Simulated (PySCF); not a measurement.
**Spinor energies of Bk⁹³⁺ (berkelium, charge +93)**

Start: [He] 2s2. Calculated with PySCF 2.14 in an even-tempered Gaussian basis (16 s from 100 bohr⁻², ratio 2.4; 14 p from 130 bohr⁻², ratio 2.4; 5 d from 410 bohr⁻², ratio 2.6; 4 f from 610 bohr⁻², ratio 2.6): generalised Hartree-Fock with the X2C-1e Hamiltonian and a Gaussian nucleus; one run each with spin-orbit coupling (SO) switched off, then screened by Boettger's factors.

```json
{"spinor shell": "1s1/2", "electrons": "2", "ε, spin-free (eV)": "-146015.6", "ε, screened SO (eV)": "-146015.6", "weight of nominal j (screened SO)": "1.000", "rms radius, screened SO (bohr)": "0.0140"}
{"spinor shell": "2s1/2", "electrons": "2", "ε, spin-free (eV)": "-37028.2", "ε, screened SO (eV)": "-37028.2", "weight of nominal j (screened SO)": "1.000", "rms radius, screened SO (bohr)": "0.0550"}
```

```tsv
quantity	spin-free	screened SO
E (hartree)	-13658.90480	-13658.90480
M_J	0	0
⟨J²⟩	0.000	0.000
⟨L²⟩	0.000	0.000
⟨S²⟩	0.000	0.000
```

Breit and QED terms are absent; they matter most for the inner s and p1/2 levels.

Densities and radii are taken from the X2C orbitals without a picture-change correction, which distorts them close to the nucleus.

Without spin-orbit coupling the j labels of p, d and f shells carry no meaning; the spin-free column gives the mean over the occupied spinors of each nl shell.
